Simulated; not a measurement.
Lv, configuration [Rn] 5f14 6d10 7s2 7p4 (a chosen configuration; the ground configuration is not known).

All-electron calculation, scalar-relativistic Kohn-Sham, LB94 model potential, spin-polarised, spherical densities, finite nucleus; open shells are filled with parallel spins first (spin-orbit coupling, left out, can overturn this in heavy ions); Fermi nuclear charge, rms radius 6.12 fm (estimated from 0.836 A^(1/3) + 0.57 fm). Program: a radial shooting solver on a logarithmic mesh with Libxc functionals.

Energy parts (hartree):
| part | energy |
|---|---|
| kinetic | 70915.5781 |
| electron-nucleus | -139979.1057 |
| Hartree | 18146.6019 |
(The LB94 potential has no energy functional, so no total or exchange-correlation energy is given.)

Orbitals (lengths in bohr, moments of r in powers of bohr; r(90%) holds 90 % of the orbital's charge):
orbital,occ.,eigenvalue (hartree),<r^4>,<1/r>,r(90%),<r^2>
1s up,1,-7814.809,4.884e-08,206.8,0.0175,0.0001229
1s down,1,-7814.809,4.884e-08,206.8,0.0175,0.0001229
2s up,1,-1621.829,5.779e-06,48.75,0.0610,0.001777
2s down,1,-1621.828,5.779e-06,48.75,0.0610,0.001777
2p up,3,-1184.439,7.648e-06,33.02,0.0653,0.001937
2p down,3,-1184.438,7.648e-06,33.02,0.0653,0.001937
3s up,1,-439.1256,0.0002082,17.14,0.149,0.01168
3s down,1,-439.1250,0.0002082,17.14,0.149,0.01168
3p up,3,-323.1673,0.0003303,12.94,0.167,0.01451
3p down,3,-323.1667,0.0003303,12.94,0.167,0.01451
3d up,5,-258.0463,0.0002708,11.55,0.160,0.01251
3d down,5,-258.0458,0.0002708,11.55,0.160,0.01251
4s up,1,-128.2675,0.003878,7.454,0.307,0.05219
4s down,1,-128.2669,0.003878,7.454,0.307,0.05219
4p up,3,-90.91705,0.006627,5.900,0.352,0.06786
4p down,3,-90.91658,0.006627,5.900,0.352,0.06786
4d up,5,-66.21209,0.008075,5.258,0.371,0.07330
4d down,5,-66.21167,0.008075,5.258,0.371,0.07330
4f up,7,-43.97134,0.007150,4.889,0.362,0.06556
4f down,7,-43.97092,0.007150,4.889,0.362,0.06556
5s up,1,-34.86866,0.05416,3.566,0.591,0.1978
5s down,1,-34.86766,0.05416,3.566,0.591,0.1978
5p up,3,-22.24412,0.1037,2.845,0.696,0.2722
5p down,3,-22.24330,0.1037,2.845,0.696,0.2722
5d up,5,-13.14005,0.1731,2.433,0.794,0.3458
5d down,5,-13.13959,0.1731,2.433,0.794,0.3458
6s up,1,-7.33049,0.8366,1.667,1.17,0.7771
6s down,1,-7.32935,0.8372,1.667,1.17,0.7772
5f up,7,-4.90431,0.3549,2.023,0.951,0.4704
5f down,7,-4.90382,0.3551,2.023,0.951,0.4705
6p up,3,-3.70057,2.109,1.275,1.48,1.217
6p down,3,-3.70037,2.119,1.274,1.48,1.220
6d down,5,-1.17373,7.679,0.9289,2.04,2.214
6d up,5,-1.16661,7.640,0.9318,2.04,2.205
7s down,1,-0.99238,24.72,0.6739,2.74,4.109
7s up,1,-0.97770,25.38,0.6723,2.76,4.147
7p down,1,-0.34837,142.2,0.4387,4.26,9.417
7p up,3,-0.34770,157.2,0.4276,4.38,9.886

The highest occupied level is 7p up at -9.461 eV. Summed over all electrons, <r^2> = 92.77 bohr^2, which gives a Langevin (diamagnetic) susceptibility term of -73.5 x 10^-6 cm^3/mol.

Timing: the run behind this took 5.3 s (wall time) on one thread (processor not recorded).
